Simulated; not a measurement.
# Energy profile

The step: C₃H₁₀Si (C[SiH](C)C) + NH₃ → C₂H₉NSi (C[SiH](C)N) + CH₄; bonds formed: Si1–N7, C2–H6; bonds broken: Si1–C2, H6–N7 (atoms numbered as in the saddle structure below).

```csv
atom,x (Å),y (Å),z (Å)
Si1,-0.0982,0.7007,-0.0304
C2,0.2972,-1.6926,0.0705
C3,-0.5184,0.4531,-1.8374
C4,-1.3180,0.4582,1.3688
H5,0.0060,2.2232,-0.0200
H6,1.3951,-0.5911,0.4047
N7,1.7178,0.5048,0.4557
H8,0.8562,-2.1892,-0.7347
H9,-0.7603,-1.8591,-0.1505
H10,0.4970,-2.2534,0.9953
H11,-1.2236,1.2279,-2.1515
H12,0.3872,0.5872,-2.4387
H13,-0.9264,-0.5314,-2.0623
H14,-0.7770,0.4035,2.3193
H15,-1.9941,1.3146,1.4282
H16,-1.8952,-0.4610,1.2718
H17,1.9708,0.8955,1.3571
H18,2.3838,0.8091,-0.2458
```

Electronic energies by CCSD(T) at an estimated basis limit (MP2 extrapolated from triple and quadruple zeta, plus CCSD(T) − MP2 in triple zeta), on PBE0-D4/def2-TZVP structures; C$_{3}$H$_{13}$NSi, closed shell; no counterpoise correction. Program: an electronic-structure code. Basis: def2-TZVPP and def2-QZVPP. Cores are frozen in the correlated methods. Extrapolation: Hartree–Fock as exp(−7.88 √X), correlation as X^−2.97.

Problem. Give the profile in eV, counted from the separated reactants. (Judge from chemistry; the value comes from the calculation.)

Solution. Computed:
| point | eV |
| --- | --- |
| separated: C$_{3}$H$_{10}$Si (linked as [CH3][SiH]([CH3])[CH3]; Si1, C2, C3, C4, H5, H8, H9, H10, H11, H12, H13, H14, H15, H16; singlet) + NH$_{3}$ (H6, N7, H17, H18; singlet) | 0.000 |
| start structure | -0.100 |
| saddle | 2.287 |
| end structure | -0.641 |
| separated: C$_{2}$H$_{9}$NSi (linked as [CH3][SiH]([CH3])[NH2]; Si1, C3, C4, H5, N7, H11, H12, H13, H14, H15, H16, H17, H18; singlet) + CH$_{4}$ (C2, H6, H8, H9, H10; singlet) | -0.581 |

T1 diagnostic: at most 0.010.

For scale, one of the runs: CCSD(T)/def2-TZVPP, 348 basis functions, launched by `dft run in.yaml --threads 4 --pin off --events-out ev --progress --plain --max-ram 46080MiB --backend cuda --devices 0, --max-vram 37GiB`. The run took 6.5 s on 4 CPU threads of an AMD EPYC 7R13 and a share of one NVIDIA H100 (shared host), with 0.89 GiB of host memory at its peak.
